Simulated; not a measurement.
`CN[SiH3]` + `[CH3][Ge][OH]` → `[CH3][Ge][O][SiH3]` + CH₃NH₂ at 400 K and 1 bar (ligand exchange at the Si–N bond).

Isolated molecules relaxed with PBE0-D4/def2-TZVP; ΔE leaves out vibrations. CBS: MP2 limit from def2 TZ/QZ plus the TZ coupled-cluster correction, frozen cores. For Ge outer-core shells are correlated without core-valence functions, which leaves a few kJ/mol of doubt a bond. Scalar relativity is left out up to krypton. One conformer a species, not always the lowest.

| species | CCSD(T)/CBS energy (Eh) | H − E (kJ/mol) | S (J/(mol·K)) |
| --- | --- | --- | --- |
| `CN[SiH3]` | -386.04948 | 233.7 | 327.3 |
| `[CH3][Ge][OH]` | -2191.75471 | 152.0 | 326.6 |
| `[CH3][Ge][O][SiH3]` | -2482.07221 | 203.2 | 401.8 |
| CH₃NH₂ | -95.75281 | 185.4 | 256.0 |

H − E and S are ideal-gas, rigid-rotor, harmonic terms from PBE0-D4/def2-TZVP, for one conformer and one mirror image of each species. 1 Eh = 2625.50 kJ/mol, R = 8.31446 J/(mol·K).

Task: By hand: ΔE, ΔH, ΔS and ΔG.

Result: ΔE = (-2482.07221) + (-95.75281) − (-386.04948) − (-2191.75471) = -0.02083 Eh = -54.7 kJ/mol. Δ(H − E) = 203.2 + 185.4 − 233.7 − 152.0 = 2.9, so ΔH = -51.8 kJ/mol. ΔS = 401.8 + 256.0 − 327.3 − 326.6 = 3.9 J/(mol·K). ΔG = -51.8 − 400 × (3.9)/1000 = -53.4 kJ/mol.

Task: By hand: the equilibrium constant, and the temperature at which ΔG would vanish if ΔH and ΔS stayed fixed.

Result: log₁₀ K = −ΔG/(RT ln 10) = 7.0. ΔH and −TΔS have one sign here, so there is no such temperature.

The number of gas molecules stays the same, so ΔS is small and ΔH decides. A doubt of 5 kJ/mol in ΔE shifts log₁₀ K by 0.7 here. Other conformers and mirror images would add mixing entropy, several J/(mol·K) or more a flexible species. These are equilibria of isolated gas molecules and say nothing of rates. Largest T1 diagnostic: 0.014 (customary marks: 0.02 for closed shells, 0.045 for open ones).

ΔS is within the doubt of such terms, so its sign, and with it that verdict, could turn.

Wall-clock times of runs on species here (7 to 10 atoms): PBE0-D4/def2-TZVP relaxation (4 runs), 4.4 to 70 s each; PBE0-D4/def2-TZVP vibrational analysis (4 runs), 25 s to 7.9 min each. They ran on 2 threads (processor not recorded). The program was a development build.
